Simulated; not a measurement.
C16H8ClN8Rh⁺, that is RhCl tetraazaporphyrin with one electron fewer. Total charge 1; doublet. Geometry PBE-D4/def2-SVP, that of the neutral singlet.

Cartesian coordinates in Å:
```
C -0.793 2.587 -3.254
C 0.140 1.773 -3.840
C 0.562 0.802 -2.835
N 1.453 -0.163 -3.051
C 1.842 -1.039 -2.127
C 2.826 -2.094 -2.354
C 2.951 -2.794 -1.184
C 2.045 -2.184 -0.214
N 1.888 -2.610 1.037
C 1.068 -2.043 1.919
C 0.898 -2.498 3.297
C -0.035 -1.684 3.883
C -0.457 -0.712 2.877
N -1.371 0.233 3.084
C -1.744 1.122 2.167
C -2.739 2.168 2.389
C -2.863 2.869 1.219
C -1.947 2.268 0.253
N -1.805 2.680 -1.004
C -0.962 2.133 -1.877
N -0.108 1.070 -1.659
N -1.275 1.234 0.873
N 0.250 -0.950 1.716
N 1.414 -1.115 -0.817
H -1.338 3.437 -3.680
H 0.540 1.798 -4.860
H 3.342 -2.241 -3.309
H 3.593 -3.651 -0.953
H 1.451 -3.340 3.726
H -0.427 -1.701 4.906
H -3.252 2.316 3.345
H -3.502 3.728 0.989
Rh 0.004 0.004 0.002
Cl -1.649 -1.406 -0.666
```

In the def2 sets Rh takes a core potential; there is no spin–orbit coupling. Single mean-field runs in def2-TZVP are fitted with def2-universal-jkfit. At PBE-D4/def2-TZVP the gap within one spin of the charge 1 doublet nearly closes, so an electron or hole may be smeared out by delocalisation error. At BHLYP-D4/def2-TZVP the charge 1 doublet is spin-contaminated (final ⟨S²⟩ up to 0.89, 0.75 for a pure state).

(1) Estimate the α-spin orbital energies around the gap (eV) with PBE-D4/def2-TZVP, B97M-V/def2-TZVP, r2SCANh-D4/def2-TZVP, PBE0-D4/def2-TZVP, BHLYP-D4/def2-TZVP.

Results:

(1) 
| orbital | PBE-D4/def2-TZVP | B97M-V/def2-TZVP | r2SCANh-D4/def2-TZVP | PBE0-D4/def2-TZVP | BHLYP-D4/def2-TZVP |
| --- | --- | --- | --- | --- | --- |
| HOMO−5 | -10.37 | -10.38 | -10.81 | -11.31 | -12.36 |
| HOMO−4 | -10.34 | -10.38 | -10.80 | -11.30 | -12.35 |
| HOMO−3 | -9.72 | -10.11 | -10.49 | -11.18 | -11.78 |
| HOMO−2 | -9.69 | -9.85 | -10.33 | -10.52 | -11.68 |
| HOMO−1 | -9.57 | -9.57 | -9.95 | -10.52 | -11.68 |
| HOMO | -9.52 | -9.57 | -9.95 | -10.50 | -10.93 |
| LUMO | -8.25 | -7.65 | -7.49 | -7.16 | -6.43 |
| LUMO+1 | -7.63 | -7.60 | -7.49 | -7.16 | -6.43 |
| LUMO+2 | -7.61 | -7.60 | -7.42 | -6.88 | -5.71 |
| LUMO+3 | -6.21 | -6.08 | -5.85 | -5.37 | -4.22 |
| LUMO+4 | -5.38 | -4.71 | -4.57 | -4.01 | -2.74 |
| LUMO+5 | -4.61 | -4.25 | -4.09 | -3.54 | -2.11 |
| β HOMO | -9.44 | -9.56 | -9.96 | -10.54 | -11.79 |
| β LUMO | -9.42 | -9.22 | -8.98 | -8.71 | -7.65 |

Wall times with 34 atoms in the input: PBE0-D4/def2-TZVP single point, 21 s; BHLYP-D4/def2-TZVP single point, 27 s; r2SCANh-D4/def2-TZVP single point, 28 s; B97M-V/def2-TZVP single point, 29 s; PBE-D4/def2-TZVP single point, 44 s. They ran on one NVIDIA H100 GPU, with 2 threads of AMD EPYC 7R13. Launch command: `dft run in.yaml --threads 2 --pin off --events-out ev --progress --plain --max-ram 32768MiB --backend cuda --devices 0, --max-vram 18GiB`. Each time covers all that its run computed. The hosts and some GPUs were shared, and the program was a development build.
